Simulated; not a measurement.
Results of a calculation; reference values are marked as such.
Rf+, 103 electrons, occupied as [Rn] 5f10 6d5 7s2 (not the ground configuration).

Code: a radial shooting solver on a logarithmic mesh with Libxc functionals. Model: scalar-relativistic Kohn-Sham, r2SCAN, spin-polarised, spherical densities, finite nucleus; open shells are filled with parallel spins first (spin-orbit coupling, left out, can overturn this in heavy ions); meta-GGA in the generalised Kohn-Sham scheme; Fermi nuclear charge, rms radius 5.95 fm (estimated from 0.836 A^(1/3) + 0.57 fm).

Energy parts (eV):
part                       energy
total                 -1046605.55
kinetic                1309201.94
electron-nucleus      -2718063.69
Hartree                 378333.15
exchange-correlation    -16076.96

Orbitals (lengths in bohr, moments of r in powers of bohr):
| orbital | occ. | eigenvalue (eV) | <1/r> |
|---|---|---|---|
| 1s down | 1 | -157844.3 | 156.3 |
| 1s up | 1 | -157844.2 | 156.3 |
| 2s up | 1 | -31089.37 | 36.95 |
| 2s down | 1 | -31089.14 | 36.95 |
| 2p up | 3 | -24501.35 | 28.36 |
| 2p down | 3 | -24501.13 | 28.36 |
| 3s up | 1 | -8194.749 | 13.41 |
| 3s down | 1 | -8193.546 | 13.41 |
| 3p up | 3 | -6410.042 | 11.05 |
| 3p down | 3 | -6408.718 | 11.06 |
| 3d up | 5 | -5146.515 | 10.07 |
| 3d down | 5 | -5145.390 | 10.07 |
| 4s up | 1 | -2270.706 | 5.876 |
| 4s down | 1 | -2270.051 | 5.873 |
| 4p up | 3 | -1689.408 | 4.973 |
| 4p down | 3 | -1689.031 | 4.971 |
| 4d up | 5 | -1205.542 | 4.472 |
| 4d down | 5 | -1205.008 | 4.471 |
| 4f up | 7 | -730.2894 | 4.124 |
| 4f down | 7 | -729.1891 | 4.124 |
| 5s up | 1 | -568.5155 | 2.730 |
| 5s down | 1 | -565.0575 | 2.739 |
| 5p up | 3 | -380.4882 | 2.305 |
| 5p down | 3 | -376.1134 | 2.310 |
| 5d up | 5 | -209.5657 | 1.964 |
| 5d down | 5 | -204.8036 | 1.967 |
| 6s up | 1 | -105.4204 | 1.221 |
| 6s down | 1 | -101.2090 | 1.224 |
| 6p up | 3 | -56.3615 | 0.9570 |
| 6p down | 3 | -51.7371 | 0.9647 |
| 5f up | 7 | -50.1391 | 1.507 |
| 5f down | 3 | -45.3168 | 1.507 |
| 6d up | 5 | -16.1227 | 0.6502 |
| 7s up | 1 | -15.9591 | 0.4787 |
| 7s down | 1 | -13.1428 | 0.4292 |
| 6d down | 0 | -11.6223 | 0.6216 |

The highest occupied level is 7s down at -13.143 eV. Summed over all electrons, <r^2> = 75.30 bohr^2, which gives a Langevin (diamagnetic) susceptibility term of -59.6 x 10^-6 cm^3/mol. The spin density at the nucleus is 63.6 e/bohr^3 (1s 0.9, 2s -16.3, 3s -58.6, 4s 96.2, 5s -190.5, 6s -16.2, 7s 248.1). The electron density at the nucleus is 1.95e+07 e/bohr^3 (large components only).

The calculation behind this took 0.31 s on one thread (processor not recorded).
